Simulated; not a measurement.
`C[CH2][AlH][I]`, relaxed with RKS PBE-D4/def2-SVP in the Gaussian-basis code of the program from a rough embedded geometry. The force threshold is 0.03 eV/Å; the program also tests the step.

Charge 0, multiplicity 1. I takes the def2 core potential.

Start:

```xyz
10

C     0.768   -0.108   -0.990
C    -0.600   -0.030   -0.490
Al   -0.606    0.303    1.474
I     0.486   -1.269    3.134
H     1.363   -0.972   -0.496
H     0.817   -0.324   -2.112
H     1.365    0.843   -0.831
H    -1.123    0.839   -0.990
H    -1.146   -0.953   -0.721
H    -1.324    1.669    2.021
```

| step | energy (eV) | largest force (eV/Å) | largest move (Å) |
| --- | --- | --- | --- |
| 1 | -16860.1150 | 2.599 | 0.000 |
| 2 | -16860.3075 | 1.075 | 0.147 |
| 3 | -16860.3442 | 0.342 | 0.033 |
| 4 | -16860.3508 | 0.041 | 0.028 |
| 5 | -16860.3517 | 0.100 | 0.094 |
| 6 | -16860.3551 | 0.129 | 0.097 |
| 7 | -16860.3586 | 0.092 | 0.074 |
| 8 | -16860.3609 | 0.198 | 0.195 |
| 9 | -16860.3652 | 0.118 | 0.037 |
| 10 | -16860.3682 | 0.078 | 0.134 |
| 11 | -16860.3720 | 0.048 | 0.087 |
| 12 | -16860.3763 | 0.087 | 0.196 |
| 13 | -16860.3770 | 0.106 | 0.091 |
| 14 | -16860.3792 | 0.064 | 0.053 |
| 15 | -16860.3801 | 0.030 | 0.043 |
| 16 | -16860.3805 | 0.025 | 0.064 |
| 17 | -16860.3808 | 0.024 | 0.037 |
| 18 | -16860.3810 | 0.020 | 0.037 |
| 19 | -16860.3811 | 0.023 | 0.033 |

End:

```xyz
10

C     0.812   -0.330   -1.017
C    -0.520    0.198   -0.468
Al   -0.746    0.319    1.482
I     1.119   -0.432    2.973
H     1.038   -1.350   -0.642
H     0.815   -0.378   -2.127
H     1.664    0.312   -0.712
H    -0.744    1.216   -0.866
H    -1.376   -0.423   -0.827
H    -2.061    0.868    2.202
```

Hardware: 4 threads of an Arm Neoverse V1 on a shared host. Wall time 24 s, peak host memory 0.15 GiB.
